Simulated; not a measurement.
```xyz
11

F     2.518   -0.467   -0.176
C     1.224   -0.158   -0.058
C     0.261   -1.074   -0.425
C    -1.062   -0.691   -0.278
C    -1.343    0.573    0.222
N    -0.404    1.445    0.572
C     0.864    1.085    0.433
H     0.547   -2.045   -0.809
H    -1.866   -1.364   -0.548
H    -2.371    0.898    0.347
H     1.633    1.798    0.719
```

Total charge 0; spin multiplicity 1.

(1) List the r2SCAN/def2-TZVPP orbital energies in eV. (Estimate.)

Results:

(1) Computed: Occupied: -667.05, -385.62, -275.78, -274.29, -274.19, -273.96, -273.79, -32.79, -25.19, -21.47, -20.17, -16.99, -16.66, -14.37, -13.40, -13.24, -12.23, -11.54, -10.84, -10.36, -10.26, -9.57, -7.72, -6.76, -6.45. Lowest empty: -1.88, -1.22, 1.38, 2.36, 2.76, 2.81, 2.95, 3.44.
